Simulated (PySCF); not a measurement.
C₄H₇ (SMILES [CH2]C(=C)C), doublet (typed; the unrestricted solution is spin-contaminated), geometry from GFN2-xTB; MP2/6-31G (PySCF).

This input is right and runs as meant.

The PySCF input:
```python
from pyscf import gto, scf, mp

mol = gto.Mole()
mol.atom = '''
    C    -0.387141    1.284325   -0.480412
    C     0.061205    0.067531   -0.019894
    C     1.403337   -0.231442    0.050073
    C    -0.941009   -0.974837    0.399012
    H    -1.435540    1.514871   -0.533323
    H     0.302468    2.043441   -0.803212
    H     1.748844   -1.183062    0.410879
    H     2.147584    0.481201   -0.256528
    H    -1.873155   -0.513627    0.714517
    H    -1.156066   -1.636763   -0.439712
    H    -0.552487   -1.579519    1.214704
'''
mol.basis = '6-31g'
mol.charge = 0
mol.spin = 1
mol.verbose = 4
mol.build()

mf = scf.UHF(mol)
mf.kernel()

pt = mp.MP2(mf)
pt.kernel()
print('E(MP2) = %.10f' % pt.e_tot)
```

It converges to -155.77430 Eh.

Edit:
```diff
 mol.spin = 1
+mol.unit = 'Bohr'
 mol.build()
```

**Question.** Predict the outcome of the edited job.

**Answer.** unit='Bohr' was typed over coordinates in ångström. The run ends without an error, but with the wrong result: -146.45371 Eh against -155.77430 Eh for the correct input (9.32 Eh). Signs: nuclear repulsion 214.21 Eh in place of 113.35 Eh; <S^2> 0.76 in place of 0.97; MP2 correlation energy -0.2267 Eh in place of -0.3257 Eh.

Edit:
```diff
 mf = scf.UHF(mol)
-mf.kernel()
+mf.kernel
+print('E =', mf.e_tot)
```

**Question.** Predict the outcome of the edited job.

**Answer.** mf.kernel was named but not called. The script prints E = 0, as no SCF has run by then; the correlated step runs the SCF itself and ends at -155.77430 Eh, so the printed SCF energy alone is wrong.

Edit:
```diff
 mol.atom = '''
-    C    -0.387141    1.284325   -0.480412
-    C     0.061205    0.067531   -0.019894
-    C     1.403337   -0.231442    0.050073
-    C    -0.941009   -0.974837    0.399012
-    H    -1.435540    1.514871   -0.533323
-    H     0.302468    2.043441   -0.803212
-    H     1.748844   -1.183062    0.410879
-    H     2.147584    0.481201   -0.256528
-    H    -1.873155   -0.513627    0.714517
-    H    -1.156066   -1.636763   -0.439712
-    H    -0.552487   -1.579519    1.214704
+C    -0.38714077    1.28432500   -0.48041196
+C     0.06120473    0.06753064   -0.01989414
+C     1.40333687   -0.23144194    0.05007287
+C    -0.94100872   -0.97483743    0.39901241
+H    -1.43554038    1.51487088   -0.53332281
+H     0.30246758    2.04344053   -0.80321172
+H     1.74884422   -1.18306176    0.41087889
+H     2.14758416    0.48120134   -0.25652811
+H    -1.87315466   -0.51362683    0.71451694
+H    -1.15606632   -1.63676268   -0.43971217
+H    -0.55248715   -1.57951917    1.21470396
+H    -0.55248715   -1.57951917    1.21470396
 '''
```

**Question.** What does the program do after this edit?

**Answer.** The line of atom 11 was pasted twice. The program stops before any SCF cycle: `RuntimeError: Electron number 32 and spin 1 are not consistent`.

Edit:
```diff
 mf = scf.UHF(mol)
+mf.max_cycle = 2
 mf.kernel()
```

**Question.** Predict the outcome of the edited job.

**Answer.** The correlated step ran on an unconverged SCF. The run doesn't converge: `SCF not converged.`.
